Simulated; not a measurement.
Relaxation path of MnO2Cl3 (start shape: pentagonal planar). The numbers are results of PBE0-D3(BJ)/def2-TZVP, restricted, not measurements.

```xyz
6

Mn    -0.0498    -0.1533     0.0000
Cl     2.4998    -0.1533     0.0000
Cl     0.7381     2.2715     0.0000
Cl    -2.1125     1.3453     0.0000
O     -1.6289    -1.3006     0.0000
O      0.5534    -2.0097     0.0000
```
Charge 0, spin multiplicity 1.

Energy above the end point at the optimiser's evaluations (trial steps that it rejected included):

(evaluation, kcal/mol): (1, 136.62); (2, 68.62); (3, 24.62); (4, 5.94); (5, 2.10); (6, 0.17); (7, 0.01); (8, 0.00); (9, 0.00)

Distances along the way (Å):

```
evaluation  O5–O6
----------  -----
1            2.29
2            1.99
4            1.24
5            1.39
7            1.32
9            1.32
```

Outcome: it rearranges (formed O5–O6), and the centre stays planar and five-coordinate, with a side-on O–O unit of 1.32 Å; first-order saddle, 123i cm⁻¹ (C2v). The symmetry of the start probably held the run here. Following the imaginary mode down leads 46.7 kcal/mol lower, to a minimum (formed O–O, centre five-coordinate with largest angles of 132° and 132°, with a short O···O contact of 1.33 Å (bonds: 3 Cl–Mn, 2 Mn–O, 1 O–O); Cs).
